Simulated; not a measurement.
Computed with an electronic-structure code on PBE0-D4/def2-TZVP structures; ΔE is electronic, products minus reactants. CBS: MP2 limit from def2 TZ/QZ plus the TZ coupled-cluster correction, frozen cores. This one scheme is used for every species. DFT in def2-TZVPP. HSE06 is defined as in plane-wave codes. Elements past krypton have def2 core potentials. For Sn outer-core shells are correlated without core-valence functions, which leaves a few kJ/mol of doubt a bond. One conformer a species, not always the lowest.

`[F][Sn]([Cl])([Cl])[Cl]` + `CC(C)(C)N` → `CC(C)(C)[NH][Sn]([Cl])([Cl])[Cl]` + H–F  (ligand exchange at the Sn–F bond)

`[F][Sn]([Cl])([Cl])[Cl]`:

Cartesian coordinates in Å:
```
F 0.070 1.906 0.238
Sn 0.001 0.030 0.004
Cl -1.958 -0.453 -1.056
Cl 1.802 -0.565 -1.260
Cl 0.085 -0.918 2.075
```

`CC(C)(C)N`:

Z-matrix (Å, degrees):
```
C
C 1 1.523
H 1 1.092 2 111.0
H 1 1.092 2 110.3 3 -120.7
H 1 1.094 2 110.8 3 119.7
C 2 1.523 1 110.0 3 61.6
C 2 1.530 1 109.8 3 -59.2
N 2 1.464 1 107.4 3 178.2
H 6 1.092 2 110.3 1 59.1
H 6 1.094 2 110.8 1 178.8
H 6 1.092 2 111.0 1 -61.6
H 7 1.094 2 110.6 1 -179.3
H 7 1.094 2 111.7 1 60.5
H 7 1.094 2 110.6 1 -59.7
H 8 1.014 2 110.0 1 179.4
H 8 1.014 2 110.0 1 62.3
```

`CC(C)(C)[NH][Sn]([Cl])([Cl])[Cl]`:

Z-matrix (Å, degrees):
```
C
C 1 1.521
H 1 1.091 2 110.4
H 1 1.092 2 111.0 3 -120.4
H 1 1.096 2 111.5 3 118.4
C 2 1.527 1 110.2 3 -61.9
C 2 1.527 1 109.7 3 59.3
N 2 1.470 1 108.6 3 175.5
H 6 1.093 2 110.9 1 -58.9
H 6 1.094 2 110.6 1 -179.0
H 6 1.093 2 111.0 1 61.3
H 7 1.091 2 110.5 1 58.1
H 7 1.093 2 110.7 1 178.0
H 7 1.093 2 110.6 1 -62.5
Sn 8 1.990 2 123.3 1 43.3
H 8 1.014 2 111.7 1 178.0
Cl 15 2.317 8 117.5 2 37.7
Cl 15 2.300 8 111.6 2 -84.1
Cl 15 2.304 8 105.8 2 158.4
```

H–F:

Z-matrix (Å, degrees):
```
F
H 1 0.920
```

```json
{"level": "revPBE-D4", "ΔE (kJ/mol)": "26.6", "difference from CCSD(T)/CBS": "9.0"}
{"level": "BLYP-D4", "ΔE (kJ/mol)": "31.2", "difference from CCSD(T)/CBS": "13.6"}
{"level": "r2SCAN-D4", "ΔE (kJ/mol)": "35.1", "difference from CCSD(T)/CBS": "17.5"}
{"level": "B97M-V", "ΔE (kJ/mol)": "44.0", "difference from CCSD(T)/CBS": "26.4"}
{"level": "r2SCAN0-D4", "ΔE (kJ/mol)": "30.4", "difference from CCSD(T)/CBS": "12.8"}
{"level": "ωB97X-V", "ΔE (kJ/mol)": "34.0", "difference from CCSD(T)/CBS": "16.4"}
{"level": "B2PLYP", "ΔE (kJ/mol)": "38.6", "difference from CCSD(T)/CBS": "21.0"}
{"level": "PBE-QIDH", "ΔE (kJ/mol)": "24.7", "difference from CCSD(T)/CBS": "7.1"}
{"level": "r2SCANh", "ΔE (kJ/mol)": "39.2", "difference from CCSD(T)/CBS": "21.6"}
{"level": "HSE06", "ΔE (kJ/mol)": "40.0", "difference from CCSD(T)/CBS": "22.4"}
{"level": "CAM-B3LYP", "ΔE (kJ/mol)": "51.6", "difference from CCSD(T)/CBS": "34.0"}
{"level": "LC-ωPBE", "ΔE (kJ/mol)": "44.7", "difference from CCSD(T)/CBS": "27.1"}
{"level": "CCSD(T)/def2-SVP", "ΔE (kJ/mol)": "25.7", "difference from CCSD(T)/CBS": "8.1"}
{"level": "CCSD/def2-TZVPP", "ΔE (kJ/mol)": "22.8", "difference from CCSD(T)/CBS": "5.2"}
{"level": "HF/CBS(def2)", "ΔE (kJ/mol)": "64.4", "difference from CCSD(T)/CBS": "46.8"}
{"level": "MP2/CBS(def2)", "ΔE (kJ/mol)": "7.5", "difference from CCSD(T)/CBS": "-10.1"}
{"level": "CCSD(T)/CBS", "ΔE (kJ/mol)": "17.6", "difference from CCSD(T)/CBS": "0"}
```

Largest T1 diagnostic among the species: 0.012.

Leaving LDA and LC-ωPBE aside and taking each functional with its dispersion term where it has one, the values spread over 19.3 kJ/mol, from PBE-QIDH to B97M-V. LDA lies −22.9 kJ/mol from PBE without D4. From BLYP to BHLYP (50 % exact exchange), in def2-TZVPP and without D4, ΔE moves by −9.1 kJ/mol. The D4 term adds −24.8 kJ/mol with B3LYP and −14.9 kJ/mol with PBE0; it sums over pairs of atoms, weighted by their polarisabilities, and B3LYP, whose exchange is more repulsive, gets the larger term.

B3LYP here is the variant with VWN-RPA as its local correlation; programs differ in this.

CCSD(T)/CBS has its own doubt, a few kJ/mol and more with outer-core shells, so smaller differences from it don't rank the levels.

Wall times of runs on species here (2 to 19 atoms): revPBE-D4/def2-TZVPP single point (4 runs), 0.15 to 3.2 s each on 2 to 6 threads, plus one NVIDIA H100 GPU for one of the runs; PBE0-D4/def2-TZVPP single point (4 runs), 0.15 to 6.5 s each on 2 to 6 threads, plus one NVIDIA H100 GPU for one of the runs; r2SCAN-D4/def2-TZVPP single point (4 runs), 0.5 to 6.5 s each on 2 to 6 threads, plus one NVIDIA H100 GPU for one of the runs; r2SCAN0-D4/def2-TZVPP single point (4 runs), 0.45 to 7.5 s each on 2 to 6 threads, plus one NVIDIA H100 GPU for one of the runs; PBE0-D4/def2-TZVP relaxation (4 runs), 0.76 to 34 s each on 2 to 6 threads, plus one NVIDIA H100 GPU for one of the runs; PBE0-D4/def2-TZVP vibrational analysis (3 runs), 1.2 s to 5.1 min each on 2 to 4 threads. The processor wasn't recorded. Some GPUs were shared, and the program was a development build.
